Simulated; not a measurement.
The gradient vanishes at this geometry of GeF4 (point group D4h).

```xyz
5

Ge     0.0000     0.0000     0.0001
F      1.7436     0.0000     0.0000
F      0.0000     1.7436     0.0000
F     -1.7436     0.0000     0.0000
F      0.0000    -1.7436     0.0000
```
Charge 0, spin multiplicity 1.

Minimum or saddle, according to PBE-D3(BJ)/def2-TZVP, restricted?

First-order saddle, 164i cm⁻¹. Modes (cm⁻¹): 164i, 258, 317, 317, 356, 578, 652, 737, 737. The lowest imaginary mode moves mainly F2, F3, F4, F5. Stepping along it and relaxing lowers the energy by 40.2 kcal/mol: the bonds are kept, in a shape that is tetrahedral (that point against this one: sorted bond angles differing by up to 71°), and the point group is then Td (minimum). The finite-difference Hessian keeps the D3 coordination weights fixed.
